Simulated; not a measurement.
Basis-set extrapolation for C3H7ClSi, SMILES `C[Si@H]1C[C@H]1Cl` (PBE0-D4/def2-TZVP geometry, frozen core). Multiplicity 1, RHF reference.

```json
{"": "HF", "def2-TZVPP": "-866.140974", "def2-QZVPP": "-866.168205"}
{"": "MP2 correlation", "def2-TZVPP": "-0.826938", "def2-QZVPP": "-0.887871"}
{"": "CCSD(T) correlation", "def2-TZVPP": "-0.921274", "def2-QZVPP": "not run"}
```

Energies in hartree. Use E(X) = E(∞) + A·exp(−7.88·√X) for Hartree–Fock and E(X) = E(∞) + B·X^(−2.97) for correlation, with X = 3 and 4, and add CCSD(T) minus MP2 of the smaller set to the MP2 limit.

Problem. What is the CCSD(T) energy at the basis-set limit?

Solution. HF limit: -866.168205 + (-0.027231) × 0.13774 = -866.17196. MP2 limit: -0.887871 + (-0.060933) × 0.74074 = -0.93301. Higher-order term: -0.921274 − (-0.826938) = -0.09434. Total: -867.19931 hartree, 359.9 kJ/mol below CCSD(T)/def2-TZVPP.

Wall times of runs on this molecule (12 atoms): PBE0-D4/def2-TZVPP single point, 3.8 s; MP2/def2-QZVPP single point, 36 s; PBE0-D4/def2-TZVP relaxation, 52 s; CCSD(T)/def2-TZVPP single point, 3.3 min. They ran on 4 threads of Arm Neoverse V1. The hosts were shared, and the program was a development build.
